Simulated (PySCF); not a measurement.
CH5AlF2O2, neutral, multiplicity 1. Atoms are numbered in the order given.

```xyz
11

Al     0.1785     0.5809    -0.1860
F      1.7768     1.0352     0.0057
F     -0.8373     1.0254     1.0749
O     -0.4728     0.4217    -1.7760
H     -0.3215     1.0186    -2.5152
C     -0.6818    -1.9755     1.0660
O      0.0368    -1.3401    -0.0136
H     -1.7363    -1.6679     1.0627
H     -0.2064    -1.6392     1.9933
H     -0.5842    -3.0646     0.9644
H     -0.3488    -1.5432    -0.8910
```
Charge 0, spin multiplicity 1.

Geometry: TPSSh-D3(BJ)/def2-SVP. The structure was generated by enumeration; whether it is a known compound was not checked. One conformer was computed; it need not be the lowest.

Method: PySCF with PBE/pcSseg-1.

GIAO shieldings, no solvent; atoms listed in one row are averaged. δ = σ(ref) − σ: ¹⁹F against CFCl3 (σ = 133.6 ppm); ¹⁷O against H2O (σ = 334.3 ppm); ¹H against TMS (σ = 31.49 ppm); ¹³C against TMS (σ = 182.0 ppm), references at their B3LYP-D3(BJ)/def2-TZVP geometries, non-relativistic.

Computed chemical shifts:
```json
[
 {"nucleus": "¹⁹F", "atoms": "F2", "count": "1", "δ (ppm)": "-231.4"},
 {"nucleus": "¹⁹F", "atoms": "F3", "count": "1", "δ (ppm)": "-240.5"},
 {"nucleus": "¹⁷O", "atoms": "O7", "count": "1", "δ (ppm)": "35.3"},
 {"nucleus": "¹⁷O", "atoms": "O4", "count": "1", "δ (ppm)": "8.6"},
 {"nucleus": "¹H", "atoms": "H8, H9, H10", "count": "3", "δ (ppm)": "4.16"},
 {"nucleus": "¹H", "atoms": "H11", "count": "1", "δ (ppm)": "3.33"},
 {"nucleus": "¹H", "atoms": "H5", "count": "1", "δ (ppm)": "0.88"},
 {"nucleus": "¹³C", "atoms": "C6", "count": "1", "δ (ppm)": "60.7"}
]
```
